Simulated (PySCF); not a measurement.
Gas-phase reaction: Ga(CH₃)₃ + C₃H₄ (allene) ⇌ GaH(CH₃)₂ + C₄H₆ (cyclic)

Method: PySCF energies plus ideal-gas RRHO corrections (1 bar). † marks an energy on the PBE0/def2-TZVP geometry and frequencies; other levels use their own. MP2 and CCSD(T) freeze the core. All species are closed-shell singlets. Ga: all electrons, no relativistic terms. Methyl groups turn as free rotors in Ga(CH₃)₃, GaH(CH₃)₂. GaH(CH₃)₂: computed as isolated molecules; such fragments, hydroxides, amides, oligomers or adducts are transient or little studied in the gas. MP2 isn't extrapolated to the basis-set limit; its ΔH°(298 K) is 0.1 kJ in def2-SVP and 18.9 kJ in def2-TZVPP. CCSD(T) isn't extrapolated to the basis-set limit. The harmonic model lacks anharmonicity and excited electronic states, which grow with temperature; levels with a mode under 35 cm⁻¹ are left out.

| level | ΔE electronic, kJ | ΔH°(298 K), kJ | ΔS°(298 K), J/K | ΔG°(1800 K), kJ |
|---|---|---|---|---|
| CCSD(T)/def2-SVP† | 6 | 9 | -17 | 49 |
| M06-2X/def2-TZVP† | 31 | 34 | -17 | 74 |
| MP2/def2-TZVPP† | 16 | 19 | -17 | 59 |
| PBE/def2-SVP | 6 | 8 | -18 | 50 |
| PBE/def2-TZVP† | 25 | 28 | -17 | 68 |
| PBE0/def2-SVP† | -4 | -2 | -17 | 39 |
ΔH° is lowest at PBE0/def2-SVP† and highest at M06-2X/def2-TZVP†. No reference value is set beside these.
